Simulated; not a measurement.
Hf I, 72 electrons, occupied as [Xe] 4f14 5d2 6s1 7s1 (not the ground configuration). Calculated with a radial shooting solver on a logarithmic mesh with Libxc functionals: Dirac Kohn-Sham, LDA (Slater exchange, VWN5 correlation), spin-unpolarised, spherical densities, finite nucleus; open shells are shared between the two j in proportion to 2j + 1; Fermi nuclear charge, rms radius 5.347 fm.

Normalised radial functions P(r) = r R(r) (large component), r in bohr:

r	5p3/2	5d3/2	7s1/2
0.001609	0.0022	0.0000	0.0094
0.002251	0.0041	0.0001	0.0118
0.00315	0.0076	0.0001	0.0145
0.004444	0.0142	0.0003	0.0173
0.006219	0.0254	0.0006	0.0195
0.008702	0.0443	0.0015	0.0201
0.01218	0.0743	0.0035	0.0177
0.01704	0.1180	0.0079	0.0105
0.02384	0.1727	0.0174	-0.0022
0.03337	0.2227	0.0364	-0.0183
0.04669	0.2307	0.0705	-0.0306
0.06534	0.1442	0.1213	-0.0266
0.09143	-0.0590	0.1752	0.0012
0.1279	-0.2844	0.1893	0.0372
0.1805	-0.2962	0.0996	0.0389
0.2525	0.0509	-0.0974	-0.0152
0.3534	0.4559	-0.2747	-0.0648
0.4945	0.3642	-0.2376	-0.0250
0.692	-0.2763	0.0543	0.0734
0.9683	-0.8734	0.4262	0.0996
1.355	-0.9413	0.6654	-0.0052
1.896	-0.5920	0.6851	-0.1490
2.653	-0.2269	0.5348	-0.1821
3.713	-0.0488	0.3182	-0.0342
5.237	-0.0046	0.1318	0.2166
7.329	-0.0002	0.0369	0.3819
10.26	0.0000	0.0059	0.3370
14.35	0.0000	0.0004	0.1512
20.08	0.0000	0.0000	0.0305
28.1	0.0000	0.0000	0.0025

5p3/2: eigenvalue -37.155 eV, 3 radial nodes at r = 0.0841, 0.243, 0.609 bohr, <r> = 1.38 bohr, 90 % of the charge inside 2.03 bohr. 5d3/2: eigenvalue -6.457 eV, 2 radial nodes at r = 0.217, 0.658 bohr, <r> = 2.24 bohr, 90 % of the charge inside 3.60 bohr. 7s1/2: eigenvalue -1.431 eV, 6 radial nodes at r = 0.0227, 0.0904, 0.234, 0.540, 1.34, 3.90 bohr, <r> = 8.90 bohr, 90 % of the charge inside 12.7 bohr.

The calculation behind this took 0.14 s of wall time on one thread (processor not recorded).
